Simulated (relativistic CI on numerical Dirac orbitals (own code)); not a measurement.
**Radial parameters of Mt58+**

These numbers are calculated, not measured: Dirac-Coulomb-Breit CI, KLI orbitals optimised for each configuration, model QED (radiative potential, 1s self-energy scaled to tabulated hydrogen-like ionisation energies), unscaled Slater integrals (own radial code, finite nucleus).

Slater integrals F^k, G^k are unscaled and averaged over j, outside the closed core [Ar] 3d10 4p6 4d10; ζ comes from projecting the Hamiltonian with its Breit term on Σ l·s of the shell.

- 4s2.4f5: F^2(4f,4f) = 452560, F^4(4f,4f) = 297370, F^6(4f,4f) = 218260, ζ(4f) = 86303 cm⁻¹; <r>(4f) = 0.2361, <r^2>(4f) = 0.06313 (bohr units).
- 4s2.4f4.5s: F^2(4f,4f) = 454860, F^4(4f,4f) = 298960, F^6(4f,4f) = 219470, ζ(4f) = 87341, G^3(4f,5s) = 61973 cm⁻¹; <r>(4f) = 0.235, <r^2>(4f) = 0.06257, <r>(5s) = 0.4105, <r^2>(5s) = 0.1886 (bohr units).
- 4s2.4f4.5p: F^2(4f,4f) = 455100, F^4(4f,4f) = 299130, F^6(4f,4f) = 219600, ζ(4f) = 87461, F^2(4f,5p) = 186820, G^2(4f,5p) = 52428, G^4(4f,5p) = 51217, ζ(5p) = 1.5206e+06 cm⁻¹; <r>(4f) = 0.2349, <r^2>(4f) = 0.06251, <r>(5p) = 0.4418, <r^2>(5p) = 0.2198 (bohr units).

Averages of the first 8 configurations, taken without configuration mixing, which lowers the lowest level and can move excited configurations by several eV; other configurations of the list can lie among them:

| Configuration | Parity | States | Average energy above the lowest level (eV) |
| --- | --- | --- | --- |
| 4s2.4f5 | odd | 2002 | 119.0 |
| 4s2.4f4.5s | even | 2002 | 745.0 |
| 4s2.4f4.5p | odd | 6006 | 1041.7 |
| 4s2.4f3.5s2 | odd | 364 | 1390.0 |
| 4s.4f6 | even | 6006 | 1969.3 |
| 4s2.4f3.5s.5p | even | 4368 | 1682.1 |
| 4s2.4f3.5p2 | odd | 5460 | 1984.3 |
| 4s2.4f4.6s | even | 2002 | 1815.2 |

Timing: the run behind this needed 0.98 s of wall time on one thread (processor not recorded).
